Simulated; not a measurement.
Computed with PBE-D3(BJ)/def2-SVP run with an electronic-structure code. All species are isolated molecules in the gas phase.  In the def2 sets, heavy atoms carry core potentials.

Reference species: In11Sb11H28 rod of 4 cages (neutral, multiplicity 1).

```json
{
 "LUMO": "-3.26 eV",
 "vertical ionisation energy (Delta-SCF)": "6.62 eV",
 "dipole_moment": "17.57 D",
 "HOMO": "-5.23 eV"
}
```

After one change: the LUMO decreases by 0.34 eV; the vertical ionisation energy (Delta-SCF) falls by 0.43 eV; the dipole moment rises by 10.76 D; the HOMO rises by 0.26 eV.

Question: What was changed between the two runs? The new species is one of these.
(A) In15Sb15H36 rod of 6 cages
(B) In19Sb19H44 rod of 8 cages
(C) In7Sb7H20 rod of 2 cages

Answer: A, In15Sb15H36 rod of 6 cages
